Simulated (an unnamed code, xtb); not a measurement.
One start relaxed at several levels (xtb for GFN2-xTB, else the unnamed code in def2-TZVP; correlated levels with the program's default frozen cores; the unnamed code runs unrestricted): AlHCl, start shape: bent 120.

```xyz
3

Al    -0.2042    -0.2589    -0.5700
H     -0.0386     1.2089    -0.9352
Cl     0.2428    -0.9500     1.5051
```
Charge 0, spin multiplicity 2.

Bonds are judged by distance (1.2 times the sum of covalent radii, 1.32 for bridging hydrogen, 1.5 where pieces are held stiffly; atoms across a flat four-ring of two O, N, S or halogen bridges, and doubly bridged s-block atoms, are not joined).

The multiplicity alone is fixed; the levels may sit in different spatial states.

| level | first stationary point | lowering from it (kcal/mol) | final structure | point group | Al–Cl bonds (Å) | Al–H bonds (Å) | lowest mode (cm⁻¹) | rough cost (core-s, shared machine) |
|---|---|---|---|---|---|---|---|---|
| GFN2-xTB | minimum | 0.0 | same bonds, bent, 121° | Cs | 2.034 | 1.580 | 398 | - |
| HF | minimum | 0.0 | same bonds, bent, 116° | Cs | 2.114 | 1.584 | 518 | 9 |
| MP2 | minimum | 0.0 | same bonds, bent, 116° | Cs | 2.116 | 1.587 | 513 | 30 |
| CCSD(T) | minimum | 0.0 | same bonds, bent, 116° | Cs | [?] | [?] | [?] | 400 |

Estimate the withheld CCSD(T) entries.


- CCSD(T), Al–Cl bonds (Å): 2.119
- CCSD(T), Al–H bonds (Å): 1.596
- CCSD(T), lowest mode (cm⁻¹): 508

GFN2-xTB: This xTB method has no spin polarisation; the multiplicity only sets the occupations.
HF: At the end point <S²> = 0.76.
MP2, CCSD(T): At the end point <S²> of the reference = 0.76.
